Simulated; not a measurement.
Computed with an electronic-structure code on PBE0-D4/def2-TZVP structures; ΔE is electronic, products minus reactants. CCSD(T)/CBS adds triple-zeta CCSD(T) − MP2 to the extrapolated MP2 energy (def2 sets, frozen cores). This one scheme is used for every species. DFT in def2-TZVPP. B3LYP here is the variant with VWN-RPA as its local correlation; programs differ in this. One conformer a species, not always the lowest.

Reaction (formal exchange of groups at the Si–C bond): `F[SiH2]CC[SiH3]` + `CNBF` → `CNB(F)[SiH3]` + `CC[SiH2]F`

Is it downhill or uphill in electronic energy at CCSD(T)/CBS, and by how much? (An estimate is asked.)

The calculation gave: Uphill: ΔE = +0.10 eV.

What do these levels give: B3LYP-D4, ωB97M-V, r2SCAN, PBE0, CCSD(T)/def2-TZVPP, SCS-MP2/def2-QZVPP? (Best estimate.)

Computed: B3LYP-D4 0.08, ωB97M-V 0.13, r2SCAN 0.05, PBE0 0.02, CCSD(T)/def2-TZVPP 0.09, SCS-MP2/def2-QZVPP 0.16 eV.

Largest T1 diagnostic among the species: 0.013.

The D4 term adds +0.04 eV with B3LYP and +0.02 eV with PBE0; it sums over pairs of atoms, weighted by their polarisabilities, and B3LYP, whose exchange is more repulsive, gets the larger term. From PBE to PBE0 (25 % exact exchange), in def2-TZVPP and without D4, ΔE moves by +0.04 eV.

Wall times of runs on species here: PBE0-D4/def2-TZVP vibrational analysis (3 runs), 87 s to 1.8 min each. They ran on 2 to 4 threads of AMD EPYC 7R13 or AMD EPYC 9R45, plus one NVIDIA H100 GPU for one of the runs. Shared hosts and GPUs; development build.
